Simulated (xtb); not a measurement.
xtb input (GFN-FF):

```bash
xtb mol.xyz --gfnff --opt tight --chrg 0 --uhf 0
```
mol.xyz:
```
9

C     -2.16417092    -0.07391746    -0.58926350
C     -1.04227579    -0.62474299    -0.14520765
C      0.30643424    -0.25733768    -0.64844816
Cl     1.33172267     0.43689008     0.68659224
H     -2.15374398     0.70139473    -1.34671262
H     -3.13189445    -0.37862627    -0.21323418
H     -1.07212031    -1.39033370     0.62280953
H      0.25937529     0.49867175    -1.42783544
H      0.85917275    -1.12224922    -1.00957949
```

End of the output:

```
         :::::::::::::::::::::::::::::::::::::::::::::::::::::
         ::                     SUMMARY                     ::
         :::::::::::::::::::::::::::::::::::::::::::::::::::::
         :: total energy              -1.336998922473 Eh    ::
         :: gradient norm              0.000416866905 Eh/a0 ::
         ::.................................................::
         :: bond energy               -1.398103600173 Eh    ::
         :: angle energy               0.000521462695 Eh    ::
         :: torsion energy             0.000553688766 Eh    ::
         :: repulsion energy           0.074295573946 Eh    ::
         :: electrostat energy        -0.009064686079 Eh    ::
         :: dispersion energy         -0.003805414981 Eh    ::
         :: HB energy                 -0.000000401174 Eh    ::
         :: XB energy                  0.000000000000 Eh    ::
         :: bonded atm energy         -0.001395545473 Eh    ::
         :: external energy            0.000000000000 Eh    ::
         :: add. restraining           0.000000000000 Eh    ::
         :: total charge              -0.000000000000 e     ::
         :::::::::::::::::::::::::::::::::::::::::::::::::::::

           -------------------------------------------------
          |                Property Printout                |
           -------------------------------------------------

molecular dipole:
                 x           y           z       tot (Debye)
 q only:       -0.441      -0.510      -0.297       1.873
           -------------------------------------------------
          |                Geometry Summary                 |
           -------------------------------------------------

      molecular mass/u    :       76.5248490
   center of mass at/Å    :       -0.1860358       0.3331049      -0.1640512
  moments of inertia/u·Å² :        0.3656932E+02   0.1268852E+03   0.1553737E+03
rotational constants/cm⁻¹ :        0.4609775E+00   0.1328573E+00   0.1084973E+00

 * 8 selected distances

     #   Z          #   Z                                           value/Å
     1   6 C        2   6 C                                       1.3174666
     2   6 C        3   6 C                                       1.4748599
     3   6 C        4  17 Cl                                      1.7513643 (max)
     1   6 C        5   1 H                                       1.0720426 (min)
     1   6 C        6   1 H                                       1.0727231
     2   6 C        7   1 H                                       1.0801678
Note: The following floating-point exceptions are signalling: IEEE_UNDERFLOW_FLAG IEEE_DENORMAL
normal termination of xtb
     3   6 C        8   1 H                                       1.0926437
     3   6 C        9   1 H                                       1.0932562

 * 3 distinct bonds (by element types)

   Z      Z             #   av. dist./Å        max./Å        min./Å
   1 H    6 C           5     1.0821667     1.0932562     1.0720426
   6 C    6 C           2     1.3961633     1.4748599     1.3174666
   6 C   17 Cl          1     1.7513643     1.7513643     1.7513643

optimized geometry written to: xtbopt.xyz

           -------------------------------------------------
          | TOTAL ENERGY               -1.336998922473 Eh   |
          | GRADIENT NORM               0.000416866905 Eh/α |
           -------------------------------------------------
########################################################################
[WARNING] Runtime exception occurred
-1- gfnff_setup: Could not read topology file.
########################################################################

------------------------------------------------------------------------
------------------------------------------------------------------------
 total:
 SCF:
 ANC optimizer:
```
